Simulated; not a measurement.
A set of 12 reactions (group exchange), with CCSD(T)/CBS values in kJ/mol:

```
                                                                            reaction      ΔE
`C[Si](F)(Cl)N=C=O` + `[GeH3][CH]=[Se]` → `[CH3][GeH2][CH]=[Se]` + `O=C=N[SiH](F)Cl`    21.4
                                         `NCN[SiH3]` + `C#CC` → `C#CC[SiH3]` + `NCN`    49.8
                     `[SiH3]/C=C/Cl` + `OC(F)=C(F)F` → `O[SiH2]/C=C/Cl` + `FC=C(F)F`  -163.4
                 `[SiH3]S[AsH][SiH3]` + `C[SiH3]` → `[SiH3]C[AsH][SiH3]` + `[SiH3]S`    53.7
                `B[SiH2][SiH2]O` + `O[BH][AlH2]` → `B[SiH2][B](O)[AlH2]` + `O[SiH3]`    21.4
                                       `CC[SeH]` + `F[SiH3]` → `F[SiH2][SeH]` + `CC`  -111.2
                                       `BO[SiH2]Br` + `OBF` → `OB(F)[SiH2]Br` + `BO`   108.9
         `C[Si](C)(C)[GaH2]` + `C=N[SiH2]F` → `F[SiH2]/N=[CH]/[GaH2]` + `C[SiH](C)C`    14.6
                              `CC[NH][GeH3]` + `[SiH3]Cl` → `Cl[SiH2][GeH3]` + `CCN`   -15.1
                                              `N[SiH]` + `C#CSC` → `CS[Si]N` + `C#C`  -135.8
               `F[CH]([SiH3])[SnH3]` + `B[SiH2]F` → `F[SiH2][BH][SnH3]` + `FC[SiH3]`   -29.8
                                     `OCB(F)S` + `[SiH3]Cl` → `OCB(F)[SiH2]Cl` + H₂S    98.3
```

Gas-phase electronic energies from the program, PBE0-D4/def2-TZVP geometries. CCSD(T)/CBS is the MP2 limit (def2-TZVPP, def2-QZVPP) plus CCSD(T) − MP2 in def2-TZVPP, frozen cores. This one scheme is used for every species. Double bonds are as drawn, so ΔE can hold a change between cis and trans. DFT in def2-TZVPP. B3LYP here is the variant with VWN-RPA as its local correlation; programs differ in this. Elements past krypton have def2 core potentials. For As, Br, Ga, Ge, Se, Sn outer-core shells are correlated without core-valence functions, which leaves a few kJ/mol of doubt a bond. Scalar relativity is left out up to krypton. Each species was taken in one conformer, which may not be the lowest. Close contacts that the SMILES don't draw, and that count in the energies: Ga···N 2.25 Å in `F[SiH2]/N=[CH]/[GaH2]`.

Q: Give the mean, mean absolute and largest difference (level minus CCSD(T)/CBS, kJ/mol) for: PBE-D4, r2SCAN-D4, B3LYP-D4, B2PLYP, PBE, PBE0, B3LYP, MP2/def2-TZVPP, SCS-MP2/def2-TZVPP, CCSD/def2-TZVPP, CCSD(T)/def2-TZVPP, SCS-MP2/def2-QZVPP, HF/CBS(def2), MP2/CBS(def2). (Estimate.)

A: Computed: 
```csv
level,mean,mean absolute,largest
PBE-D4,-2.1,11.4,-26.7
r2SCAN-D4,-0.9,6.1,-17.4
B3LYP-D4,2.3,4.1,8.4
B2PLYP,2.5,2.6,8.4
PBE,-1.9,11.2,-25.8
PBE0,-0.6,8.1,17.3
B3LYP,2.7,4.2,12.6
MP2/def2-TZVPP,2.0,4.0,8.8
SCS-MP2/def2-TZVPP,3.8,5.7,12.0
CCSD/def2-TZVPP,1.6,3.1,7.0
CCSD(T)/def2-TZVPP,0.8,2.3,6.0
SCS-MP2/def2-QZVPP,3.4,5.1,11.0
HF/CBS(def2),8.1,9.3,30.1
MP2/CBS(def2),1.2,3.8,7.7
```

The largest T1 diagnostic in the set is 0.020, for `B[SiH2][B](O)[AlH2]` (customary mark 0.02).

CCSD(T)/CBS is a level of theory with its own doubt, and the functionals carry their triple-zeta basis error, so these figures describe this set and don't rank the functionals.

Wall-clock times of runs on species here (3 to 16 atoms): PBE-D4/def2-TZVPP single point (47 runs), 0.2 to 6.5 s each on 2 to 4 threads, plus one NVIDIA H100 GPU for 2 of the runs; B3LYP-D4/def2-TZVPP single point (47 runs), 0.25 to 9.5 s each on 2 to 4 threads, plus one NVIDIA H100 GPU for 2 of the runs; r2SCAN-D4/def2-TZVPP single point (47 runs), 0.45 to 9.5 s each on 2 to 4 threads, plus one NVIDIA H100 GPU for 2 of the runs; PBE0-D4/def2-TZVP relaxation (47 runs), 0.6 s to 1.7 min each on 2 to 4 threads, plus one NVIDIA H100 GPU for 3 of the runs; CCSD(T)/def2-QZVPP single point (8 runs), 8 s to 4.8 min each on 2 threads; PBE0-D4/def2-TZVP vibrational analysis (39 runs), 2.9 s to 6.5 min each on 2 to 4 threads, plus one NVIDIA H100 GPU for 2 of the runs. They ran on various AMD EPYC, Arm Neoverse and Intel Xeon processors (where recorded). Some hosts and some GPUs were shared, and the program was a development build.
